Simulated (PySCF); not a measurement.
C5H6O2.

```xyz
13

C     -0.7596    -2.7089     0.0000
C     -0.0676    -1.7190     0.0000
C      0.8078    -0.5314     0.0000
O      0.5248     0.4029     1.0282
C      0.2618     1.3564     0.0000
C     -1.1459     1.8926     0.0000
O      0.5248     0.4029    -1.0282
H     -1.3829    -3.5868     0.0000
H      1.8687    -0.8505     0.0000
H      1.0149     2.1695     0.0000
H     -1.3080     2.5130    -0.8947
H     -1.3080     2.5130     0.8947
H     -1.8610     1.0575     0.0000
```

Coordinates come from a ωB97X-D3(BJ)/def2-SVP optimisation. The structure was generated by enumeration; whether it is a known compound was not checked.

All values below come from KT2/pcSseg-1 (PySCF). Non-relativistic, no solvent.

### Question
Give the absolute GIAO shielding of each atom: isotropic value and principal components (ppm). (An estimate is asked for; the answer gives what the named calculation found.)

### Answer

```tsv
atom	σ(iso)	σ11	σ22	σ33	span
C1	108.4	47.3	54.8	223.0	175.7
C2	104.7	7.5	13.5	293.1	285.6
C3	82.4	61.7	73.7	112.0	50.3
O4	216.6	121.4	216.9	311.5	190.1
C5	68.1	36.3	65.6	102.5	66.2
C6	155.8	143.5	144.2	179.9	36.4
O7	216.6	121.4	216.9	311.5	190.1
H8	28.4	24.2	24.3	36.6	12.5
H9	24.6	21.0	25.1	27.7	6.7
H10	24.8	22.1	25.1	27.2	5.1
H11	29.7	26.9	27.2	35.1	8.3
H12	29.7	26.9	27.2	35.1	8.3
H13	29.3	26.0	29.1	32.7	6.7
```
